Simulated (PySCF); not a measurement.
H6NSi2, charge -1, singlet, geometry from GFN2-xTB (a state made from the parent by changing its charge); B3LYP-D3ZERO/3-21G run with PySCF.

Here is a job for PySCF.
```python
from pyscf import gto, scf, dft

mol = gto.Mole()
mol.atom = '''
    Si    1.53872972   -0.17008738    0.14129565
    N    -0.00530870   -0.21121775   -0.48263401
    Si   -1.53718298    0.23162761   -0.00067579
    H     2.46243016   -0.79758725   -0.84774160
    H     2.15455510    1.17085418    0.42492923
    H     1.81545618   -0.90256635    1.42366662
    H    -2.13681352   -0.46496800    1.18802558
    H    -2.48402404   -0.06157075   -1.11544034
    H    -1.79609733    1.67279906    0.33632047
'''
mol.basis = '3-21g'
mol.charge = -1
mol.verbose = 4
mol.build()

mf = dft.RKS(mol)
mf.xc = 'b3lyp'
mf.disp = 'd3zero'
mf.kernel()
mf.analyze()
```

The log (banner, timings and long lists left out):

```
PySCF version 2.14.0

[INPUT] verbose = 4
[INPUT] num. atoms = 9
[INPUT] num. electrons = 42
[INPUT] charge = -1
[INPUT] spin (= nelec alpha-beta = 2S) = 0
[INPUT] symmetry False subgroup None
[INPUT] Mole.unit = angstrom
[INPUT] Symbol           X                Y                Z      unit          X                Y                Z       unit  Magmom
[...]
nuclear repulsion = 147.28503683731
number of shells = 31
number of NR pGTOs = 87
number of NR cGTOs = 47
basis = 3-21g
ecp = {}

******** <class 'pyscf.dft.rks.RKS'> ********
method = RKS
initial guess = minao
damping factor = 0
level_shift factor = 0
DIIS = <class 'pyscf.scf.diis.CDIIS'>
diis_start_cycle = 1
diis_space = 8
diis_damp = 0
SCF conv_tol = 1e-09
SCF conv_tol_grad = None
SCF max_cycles = 50
direct_scf = True
direct_scf_tol = 1e-13
XC library pyscf.dft.libxc version 7.1.2
    S. Lehtola, C. Steigemann, M. J. T. Oliveira, and M. A. L. Marques,  SoftwareX 7, 1–5 (2018)
XC functionals = b3lyp
    P. J. Stephens, F. J. Devlin, C. F. Chabalowski, and M. J. Frisch,  J. Phys. Chem. 98, 11623 (1994)
radial grids:
    Treutler-Ahlrichs [JCP 102, 346 (1995); DOI:10.1063/1.469408] (M4) radial grids

becke partition: Becke, JCP 88, 2547 (1988); DOI:10.1063/1.454033
pruning grids: <function nwchem_prune>
grids dens level: 3
symmetrized grids: False
atomic radii adjust function: <function treutler_atomic_radii_adjust>
small_rho_cutoff = 0
Set gradient conv threshold to 3.16228e-05
Initial guess from minao.
tot grids = 111112
Calc dispersion correction with DFTD3.
Parameters: xc=b3lyp, version=d3zero, atm=False
init E= -633.514936315037
[...]
cycle= 1 E= -633.854526844044  delta_E= -0.34  |g|= 0.749  |ddm|= 2.65
[...]
cycle= 2 E= -632.989533676769  delta_E= 0.865  |g|= 1.86  |ddm|= 4.37
[...]
cycle= 3 E= -633.996770711089  delta_E= -1.01  |g|= 0.0698  |ddm|= 3.56
[...]
cycle= 4 E= -633.998538146892  delta_E= -0.00177  |g|= 0.013  |ddm|= 0.174
[...]
cycle= 5 E= -633.998609284596  delta_E= -7.11e-05  |g|= 0.00188  |ddm|= 0.029
[...]
cycle= 6 E= -633.998610628427  delta_E= -1.34e-06  |g|= 0.000192  |ddm|= 0.003
[...]
cycle= 7 E= -633.998610640886  delta_E= -1.25e-08  |g|= 4.35e-05  |ddm|= 0.000416
[...]
cycle= 8 E= -633.998610641803  delta_E= -9.17e-10  |g|= 3.95e-06  |ddm|= 0.000115
[...]
Extra cycle  E= -633.998610641804  delta_E= -9.09e-13  |g|= 5.25e-06  |ddm|= 1.69e-05
converged SCF energy = -633.998610641804
**** SCF Summaries ****
Total Energy =                        -633.998610641804248
Nuclear Repulsion Energy =             147.285036837309747
One-electron Energy =                -1177.942238876246847
Two-electron Energy =                  396.662333866972858
Two-electron Coulomb Energy =          447.854039757839587
DFT Exchange-Correlation Energy =      -51.191705890866700
HOMO-LUMO gap [eV] =                     6.627986571536909
Empirical Dispersion Energy =           -0.003742469839986
**** MO energy ****
[...]
 ** Mulliken pop on meta-lowdin orthogonal AOs  **
 ** Mulliken pop  **
 ** Mulliken atomic charges  **
charge of    0Si =      0.46998
charge of    1N =     -0.83801
charge of    2Si =      0.46998
charge of    3H =     -0.17086
charge of    4H =     -0.18967
charge of    5H =     -0.19045
charge of    6H =     -0.18967
charge of    7H =     -0.17086
charge of    8H =     -0.19045

WARN: System has nonzero charge -1; the dipole moment is origin-dependent.
Location of origin: [0. 0. 0.]

Dipole moment(X, Y, Z, Debye):  0.00994,  0.39533,  0.90337
```
